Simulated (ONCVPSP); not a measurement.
Cutoff test, Tm (Z = 69), ONCV

- Element: Tm
- Generator: ONCVPSP 4.0.1
- Type: optimised norm-conserving Vanderbilt (ONCV)
- Functional: PBEsol
- Relativity: scalar-relativistic
- Frozen core: [Kr] 4d10 5s2
- Valence charge: 21
- Reference configuration: 4f13 5p6 5d0.5 6s1.5
- Partial waves: 6s: rc 3.70 bohr, ncon 4, nbas 7, qcut 1.9 1/bohr, 2 projectors, debl 0.6 Ha; 5p: rc 1.80 bohr, ncon 4, nbas 9, qcut 7.1 1/bohr, 2 projectors, debl 2.8 Ha; 5d: rc 3.00 bohr, ncon 4, nbas 9, qcut 4.6 1/bohr, 2 projectors, debl 3.2 Ha; 4f: rc 1.15 bohr, ncon 4, nbas 8, qcut 17.8 1/bohr, 2 projectors, debl 3.9 Ha
- Local potential: polynomial inside 0.80 bohr (lpopt 5, dvloc0 -1 Ha)
- Core correction: Teter function, fcfact 4.75, rcfact 1.35

Problem. For each optimised wave give the share of its norm inside rc, the residual kinetic energy above qcut (Ha) and the cutoffs (Ha) for errors of 10, 1, 0.1 and 0.01 mHa per electron.

Solution.

```
         wave  norm inside rc  residual KE  10 mHa  1 mHa  0.1 mHa     0.01 mHa
           6s           0.479      6.7e-04     0.8    1.7      6.4          8.7
s projector 2           0.146      3.5e-03     1.5    2.7      6.7          9.9
           5p           0.765      4.1e-06     7.4   16.8     20.9         23.8
p projector 2           0.089      1.6e-05     7.4   18.1     22.2         27.7
           5d           0.424      1.8e-06     5.0    6.9      8.4          9.6
d projector 2           0.153      6.2e-04     8.2   10.3     21.7         42.0
           4f           0.823      7.4e-05   107.9  124.8    143.8  not reached
f projector 2           0.075      3.0e-07   100.9  119.2    133.4        144.6
```

The occupied waves need 125 Ha and 144 Ha for 1 and 0.1 mHa. Note: ghosts flagged at negative energy: s at -591.0 eV, s at -90.0 eV; GHOST(+) flagged for p at 5.0 eV, d at 62.9 eV. A true bound ghost makes a file unfit for plane-wave use. Tests left out (the all-electron energies of this program are off by 10 to 40 meV for near-neutral 4f atoms).

The ONCVPSP run behind this took 5.5 s of wall time on one thread (processor not recorded).
